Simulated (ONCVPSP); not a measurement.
Cutoff test, germanium (Ge), ONCV

ONCVPSP 4.0.1 input, shortened (lines: element, Z, core and valence counts, functional; n l f; lmax; l rc ep ncon nbas qcut; lloc lpopt rc5 dvloc0; l nproj debl; icmod fcfact rcfact), PBE, scalar-relativistic:

```
  Ge 32.00    5    3        4      upf
    1    0    2.00
    2    0    2.00
    2    1    6.00
    3    0    2.00
    3    1    6.00
    3    2   10.00
    4    0    1.50
    4    1    2.50
    3
    0    1.90    0.00    4    9    3.40
    1    1.75    0.00    4    7    5.30
    2    0.65    0.00    4    9   12.50
    3    2.00    0.42    4    7    6.40
    4    3    0.65    3.00
    0    2    2.90
    1    2    3.30
    2    2    3.20
    3    2    2.80
    3    3.25    1.25
```

Problem. For each optimised wave give the share of its norm inside rc, the residual kinetic energy above qcut (Ha) and the cutoffs (Ha) for errors of 10, 1, 0.1 and 0.01 mHa per electron.

Solution.

```csv
wave,norm inside rc,residual KE,10 mHa,1 mHa,0.1 mHa,0.01 mHa
4s,0.457,3.2e-03,4.5,13.3,60.1,70.2
s projector 2,0.114,5.9e-02,7.8,30.4,76.3,86.6
4p,0.170,5.9e-06,2.0,7.4,10.5,13.6
p projector 2,0.120,2.8e-03,9.3,47.9,65.5,85.2
3d,0.498,2.8e-01,654.3,760.3,1000.3,not reached
d projector 2,0.036,3.6e-02,96.9,479.7,924.9,1167.7
f projector 1,0.009,3.2e-07,1.6,4.2,9.5,14.7
f projector 2,0.198,9.3e-04,15.2,20.4,47.5,63.1
```

The occupied waves need 760 Ha and 1000 Ha for 1 and 0.1 mHa. Rows with under 1 % of the norm inside rc give no meaningful cutoff. Note: ghosts flagged at negative energy: s at -90.8 eV; GHOST(+) flagged for f at 51.0 eV, p at 86.6 eV. A true bound ghost makes a file unfit for plane-wave use. 1 of 4 tests not solved or not reliable.

The ONCVPSP run behind this needed 5 s (wall time) on one thread (processor not recorded).
